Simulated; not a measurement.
Program: an electronic-structure code.

input.yaml

```yaml
crystal:
  periodic: [false, false, false]
  atoms:
    - { symbol: Al, position_ang: [-0.406393, 0.090011, 0.94815] }
    - { symbol: "N", position_ang: [0.370211, -0.063505, -0.650862] }
    - { symbol: C, position_ang: [-0.286287, -0.293881, -1.931068] }
    - { symbol: "N", position_ang: [0.584079, 0.391568, 2.399445] }
    - { symbol: H, position_ang: [1.589713, 0.498955, 2.434707] }
    - { symbol: H, position_ang: [-1.978693, -0.042541, 1.063697] }
    - { symbol: H, position_ang: [1.376554, 0.010498, -0.752263] }
    - { symbol: H, position_ang: [0.039587, -1.229802, -2.40971] }
    - { symbol: H, position_ang: [-0.111919, 0.523485, -2.647075] }
    - { symbol: H, position_ang: [-1.369374, -0.367402, -1.783346] }
    - { symbol: H, position_ang: [0.192622, 0.482515, 3.328426] }
basis:
  gaussian: { orbitals: "6-31G*" }
hamiltonian:
  xc: b3lyp
  dispersion: d4
neb:
  order_check: false
  images: 5
  f_tol: 0.05
  max_iterations: 8
  max_displacement: 0.02
  optimiser: lbfgs
  final_atoms:
    - { symbol: Al, position_ang: [-0.406393, 0.090011, 0.94815] }
    - { symbol: "N", position_ang: [0.370211, -0.063505, -0.650862] }
    - { symbol: C, position_ang: [-0.286287, -0.293881, -1.931068] }
    - { symbol: "N", position_ang: [0.584079, 0.391568, 2.399445] }
    - { symbol: H, position_ang: [1.589713, 0.498955, 2.434707] }
    - { symbol: H, position_ang: [-1.978693, -0.042541, 1.063697] }
    - { symbol: H, position_ang: [1.376554, 0.010498, -0.752263] }
    - { symbol: H, position_ang: [0.039587, -1.229802, -2.40971] }
    - { symbol: H, position_ang: [-0.111919, 0.523485, -2.647075] }
    - { symbol: H, position_ang: [-1.369374, -0.367402, -1.783346] }
    - { symbol: H, position_ang: [0.192622, 0.482515, 3.328426] }
  initial_path: idpp
```

Run as:

```bash
$ dft run input.yaml --threads 2 --pin off --max-ram 3072MiB --backend cpu --events-out ev --progress --plain --runs-dir out
```

Task: Does this input run?

Result: The input was rejected before any iteration.

```
Error: invalid value for `neb.final_atoms`: is identical to crystal.atoms — the two endpoints must differ for a path to exist
```

Time and hardware: the B3LYP-D4/6-31G* path search behind this (11 atoms in its input) lasted 0.03 s of wall time on 2 threads of Intel Xeon Platinum 8488C (Sapphire Rapids). The host was shared with other jobs. The program was a development build.
